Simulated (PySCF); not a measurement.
Co(Cp)(CO)2 (C7H5CoO2), SMILES [O+]#[C-]->[Co+]<-[C-]#[O+].c1cc[cH-]c1 (of its parts, which are bonded in the computed structure), neutral, multiplicity 1.

Coordinates come from a PBE0-D3(BJ)/def2-SVP optimisation. The spin state was assumed, not searched. The isomer is the one that the SMILES or the coordinates give; other isomers of the formula were not compared.

Calculation: TDA-LC-ωPBE/def2-SVPD in PySCF.

Vertical excitations. The molecule is in vacuum.

Computed excitation energies, oscillator strengths and character:
```
state  energy (eV)  λ (nm)      f                                                               main pairs
-----  -----------  ------  -----  -----------------------------------------------------------------------
S1            2.83     438  0.000                                                           HOMO→LUMO 83 %
S2            3.03     409  0.005                                                         HOMO−1→LUMO 88 %
S3            3.54     350  0.001                                                         HOMO−2→LUMO 77 %
S4            4.12     301  0.003                                     HOMO−1→LUMO+1 55 %, HOMO→LUMO+2 27 %
S5            4.37     283  0.006  HOMO→LUMO+2 34 %, HOMO−1→LUMO+1 33 %, HOMO−2→LUMO 10 %, HOMO→LUMO+3 6 %
S6            4.38     283  0.000                                       HOMO−4→LUMO 71 %, HOMO−5→LUMO 15 %
T1            1.85     671      0                                                         HOMO−1→LUMO 86 %
T2            2.10     590      0                                                           HOMO→LUMO 77 %
```
Triplets are in the Tamm–Dancoff approximation.
